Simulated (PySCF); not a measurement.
Dipole response of Ac⁷⁰⁺ (actinium, charge +70)

[Ar] 3d1, 2D determinant. Calculation: PySCF 2.14, in an uncontracted even-tempered set (17 s from 22 bohr⁻², ratio 2.5; 13 p from 29 bohr⁻², ratio 2.5; 7 d from 29 bohr⁻², ratio 2.5; 4 f from 100 bohr⁻², ratio 2.7; 3 g from 150 bohr⁻², ratio 2.7); scalar relativity by spin-free X2C-1e. Coupled (time-dependent) response in atomic units; α is the mean over directions.

```
method  mean α (bohr³)                  α xx, yy, zz  C₆ (like pair)      S(−4)
   UHF        0.001422  0.001371, 0.001371, 0.001524       5.757e-05  1.472e-06
  PBE0        0.001418  0.001367, 0.001367, 0.001519       5.740e-05  1.462e-06
```

S(−4) is the Cauchy moment in α(ω) = α(0) + S(−4) ω² + …

Spin-orbit coupling is absent.

α(iu) at UHF:

```
u (hartree)  α(iu) (bohr³)
          0       0.001422
       4.00       0.001399
       8.00       0.001334
       16.0       0.001134
       24.0      0.0009207
       32.0      0.0007452
       40.0      0.0006135
       60.0      0.0004166
       80.0      0.0003165
        120      0.0002167
        200      0.0001295
```

A single London oscillator, α(iu) = α/(1 + u²/ω²), gives C₆ = (3/4) ω α². Matching the computed C₆ needs ω = 4 × 5.757e-05 / (3 × 0.001422²) = 38.0 hartree.

For an ion, C₆ is the dispersion term alone; charge-induced terms of lower order in 1/R come first.

The components differ because the open shell of this determinant is not spherical; for a pure term their mean is the scalar polarisability.

Spin-orbit coupling, absent here, splits the open shell strongly.
